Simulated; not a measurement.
## Reading a saddle point

A first-order saddle point of CH4O2Si, singlet, PBE0-D4/def2-TZVP, with one imaginary mode of 655i cm⁻¹:

Si1  (-0.567, -0.509, -0.524)
H2  (0.805, 0.429, -0.448)
H3  (-0.246, -0.662, -1.982)
H4  (-1.862, 0.200, -0.485)
H5  (-0.469, -1.871, 0.040)
O6  (-0.200, 0.218, 1.369)
C7  (0.802, 0.762, 0.903)
O8  (1.737, 1.432, 1.128)
(Å)

Computed with an electronic-structure code (basis: def2-TZVPP and def2-QZVPP); correlated methods freeze the cores. Extrapolation: Hartree–Fock as exp(−7.88 √X), correlation as X^−2.97.

Task: Which contacts change along the imaginary mode, and what lies on either side? (A judgement: the text doesn't fix the answer.)

Result: By the calculation: The step is SiH₄ + CO₂ → CH₄O₂Si ([O][CH][O][SiH3]), with the molecules in contact on both sides. Shortening one way: Si1–O6, H2–C7; lengthening the same way: Si1–H2.
| pair | one side (Å) | saddle (Å) | other side (Å) |
| --- | --- | --- | --- |
| Si1–O6 | 3.52 | 2.06 | 1.67 |
| H2–C7 | 2.99 | 1.39 | 1.11 |
| Si1–H2 | 1.49 | 1.66 | 2.81 |

Task: Which side is lower, and how far does the saddle lie above each? (Judge from chemistry; the value comes from the calculation.)

Result: The calculation gives: The side with Si1–O6, H2–C7 short is lower by 47.5 kJ/mol; the saddle lies 229.8 kJ/mol above it and 182.3 kJ/mol above the other (CCSD(T) at an estimated basis limit (MP2 extrapolated from triple and quadruple zeta, plus CCSD(T) − MP2 in triple zeta); electronic energies).

T1 diagnostic: at most 0.020.

Labels in which every atom is bracketed show which atoms are joined, not bond orders.

For scale, one of the runs: CCSD(T)/def2-TZVPP, 191 basis functions, launched by `dft run in.yaml --threads 2 --pin off --events-out ev --progress --plain --max-ram 4352MiB`. Time: 55 s of wall clock on 2 CPU threads of an Arm Neoverse V1; the host was shared. Peak host memory: 2.1 GiB.
